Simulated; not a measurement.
Fr4+, 83 electrons, occupied as [Hg] 6p3. Calculated with a radial shooting solver on a logarithmic mesh with Libxc functionals: non-relativistic Kohn-Sham, LDA (Slater exchange, VWN5 correlation), spin-polarised, spherical densities, point nucleus; open shells are filled with parallel spins first (spin-orbit coupling, left out, can overturn this in heavy ions); relativity is left out, which matters for an element this heavy.

Unscreened Slater integrals over Kohn-Sham orbitals (hartree). They are taken over the spin-up orbitals.

integral      value
F0(6p,6p)   0.43649
F2(6p,6p)   0.24202
F0(6p,6s)   0.45718
G1(6p,6s)   0.31529
F0(6p,5d)   0.52979
F2(6p,5d)   0.17548
G1(6p,5d)  0.051487
G3(6p,5d)  0.050052
F0(6p,5p)   0.53982
F2(6p,5p)   0.15391
G0(6p,5p)  0.027311
G2(6p,5p)  0.037746
F0(6s,6s)   0.48254
F0(6s,5d)   0.57626
G2(6s,5d)  0.073869
F0(6s,5p)   0.58879
G1(6s,5p)  0.044102
F0(5d,5d)   0.88364
F2(5d,5d)   0.46861
F4(5d,5d)   0.31772
F0(5d,5p)   0.94191
F2(5d,5p)   0.49651
G1(5d,5p)   0.62731
G3(5d,5p)   0.39471
F0(5p,5p)    1.0156
F2(5p,5p)   0.54937

Derived for the open shells (J is the average intra-shell exchange parameter used in DFT+U). 6p: J = F2/5 = 0.04840 hartree.

Run time: the run behind this needed 1.8 s of wall time on one thread (processor not recorded).
